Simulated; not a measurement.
`C[SiH](F)[SeH]` + silanol → `F[SiH]([SeH])O[SiH3]` + CH₄ at 600 K and 1 bar (ligand exchange at the Si–C bond).

Calculated with an electronic-structure code (gas phase, PBE0-D4/def2-TZVP geometries, no zero-point term in ΔE). CCSD(T)/CBS is the MP2 limit (def2-TZVPP, def2-QZVPP) plus CCSD(T) − MP2 in def2-TZVPP, frozen cores. This one scheme is used for every species. For Se outer-core shells are correlated without core-valence functions, which leaves a few kJ/mol of doubt a bond. Scalar relativity is left out up to krypton. One conformer a species, not always the lowest.

```json
{"species": "`C[SiH](F)[SeH]`", "CCSD(T)/CBS energy (Eh)": "-2830.74610", "H − E (kJ/mol)": "206.3", "S (J/(mol·K))": "427.2"}
{"species": "`O[SiH3]`", "CCSD(T)/CBS energy (Eh)": "-366.69042", "H − E (kJ/mol)": "135.7", "S (J/(mol·K))": "307.9"}
{"species": "`F[SiH]([SeH])O[SiH3]`", "CCSD(T)/CBS energy (Eh)": "-3157.02257", "H − E (kJ/mol)": "202.8", "S (J/(mol·K))": "507.6"}
{"species": "CH₄", "CCSD(T)/CBS energy (Eh)": "-40.46206", "H − E (kJ/mol)": "140.4", "S (J/(mol·K))": "215.7"}
```

H − E and S are ideal-gas, rigid-rotor, harmonic terms from PBE0-D4/def2-TZVP, for one conformer and one mirror image of each species. 1 Eh = 2625.50 kJ/mol, R = 8.31446 J/(mol·K).

**Question.** By hand: ΔE, ΔH, ΔS and ΔG.

**Answer.** ΔE = (-3157.02257) + (-40.46206) − (-2830.74610) − (-366.69042) = -0.04811 Eh = -126.3 kJ/mol. Δ(H − E) = 202.8 + 140.4 − 206.3 − 135.7 = 1.2, so ΔH = -125.1 kJ/mol. ΔS = 507.6 + 215.7 − 427.2 − 307.9 = -11.8 J/(mol·K). ΔG = -125.1 − 600 × (-11.8)/1000 = -118.0 kJ/mol.

**Question.** By hand: the equilibrium constant, and the temperature at which ΔG would vanish if ΔH and ΔS stayed fixed.

**Answer.** log₁₀ K = −ΔG/(RT ln 10) = 10.3. ΔG = 0 at ΔH/ΔS = 10602 K, far beyond where these terms or the molecules hold.

The number of gas molecules stays the same, so ΔS is small and ΔH decides. A doubt of 5 kJ/mol in ΔE shifts log₁₀ K by 0.4 here. Other conformers and mirror images would add mixing entropy, several J/(mol·K) or more a flexible species. Modes under 60 cm⁻¹, often nearly free rotors, make the harmonic entropy too high. These are equilibria of isolated gas molecules and say nothing of rates. Largest T1 diagnostic: 0.011 (customary marks: 0.02 for closed shells, 0.045 for open ones).

Wall-clock times of runs on species here (5 to 10 atoms): PBE0-D4/def2-TZVPP single point (4 runs), 0.25 to 3.8 s each on 2 to 4 threads; CCSD(T)/def2-QZVPP single point, 4.8 s on 2 threads; PBE0-D4/def2-TZVP relaxation (4 runs), 0.85 s to 2.9 min each on 2 to 4 threads; MP2/def2-QZVPP single point (3 runs), 4.3 to 24 s each on 2 to 4 threads; CCSD(T)/def2-TZVPP single point (4 runs), 0.55 s to 2 min each on 2 to 4 threads; PBE0-D4/def2-TZVP vibrational analysis (4 runs), 1.7 s to 2.3 min each on 2 to 4 threads. The processor was Arm Neoverse V2 (where recorded). Some hosts were shared, and the program was a development build.
